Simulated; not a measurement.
All-electron atom: Tl LXIII in [Ar] 4s1 (not the ground configuration).

All-electron calculation, Dirac Kohn-Sham, PBEsol, spin-unpolarised, spherical densities, point nucleus. Program: a radial shooting solver on a logarithmic mesh with Libxc functionals.

Energy parts (eV):
part                       energy
total                  -436937.66
kinetic                 522662.53
electron-nucleus      -1001727.57
Hartree                  47556.90
exchange-correlation     -5429.51

Orbitals (lengths in bohr, moments of r in powers of bohr; r(max) is where P^2 peaks; r(90%) holds 90 % of the orbital's charge):
\begin{tabular}{lrrrrrr}
orbital & occ. & eigenvalue (eV) & <1/r> & r(max) & r(90%) & <r^2> \\ \hline
1s1/2 & 2 & -90323.04 & 99.52 & 0.01003 & 0.0299 & 0.0003687 \\
2s1/2 & 2 & -19944.77 & 24.76 & 0.05815 & 0.106 & 0.005451 \\
2p1/2 & 2 & -19378.90 & 24.64 & 0.04265 & 0.0925 & 0.003840 \\
2p3/2 & 4 & -17282.72 & 19.85 & 0.05015 & 0.104 & 0.004973 \\
3s1/2 & 2 & -7757.950 & 9.745 & 0.1579 & 0.243 & 0.03165 \\
3p1/2 & 2 & -7542.477 & 9.654 & 0.1464 & 0.233 & 0.02829 \\
3p3/2 & 4 & -6997.224 & 8.357 & 0.1598 & 0.251 & 0.03306 \\
3d3/2 & 0 & -6705.929 & 8.225 & 0.1221 & 0.221 & 0.02418 \\
3d5/2 & 0 & -6581.305 & 7.933 & 0.1257 & 0.226 & 0.02543 \\
4s1/2 & 1 & -4043.975 & 5.021 & 0.3178 & 0.445 & 0.1121 \\
4p1/2 & 0 & -3949.915 & 4.973 & 0.3095 & 0.439 & 0.1074 \\
4p3/2 & 0 & -3741.612 & 4.474 & 0.3292 & 0.463 & 0.1201 \\
4f5/2 & 0 & -3456.382 & 4.198 & 0.2384 & 0.394 & 0.08162 \\
4f7/2 & 0 & -3437.200 & 4.151 & 0.2407 & 0.397 & 0.08301 \\
5s1/2 & 0 & -2477.365 & 3.055 & 0.5390 & 0.710 & 0.2944 \\
\end{tabular}

The highest occupied level is 4s1/2 at -4044.0 eV. The configuration is held as typed, so some empty levels lie below it. The density falls to 0.001 e/bohr^3 at r = 0.73 bohr.

Cost: the run behind this took 0.11 s of wall time on one thread (processor not recorded).
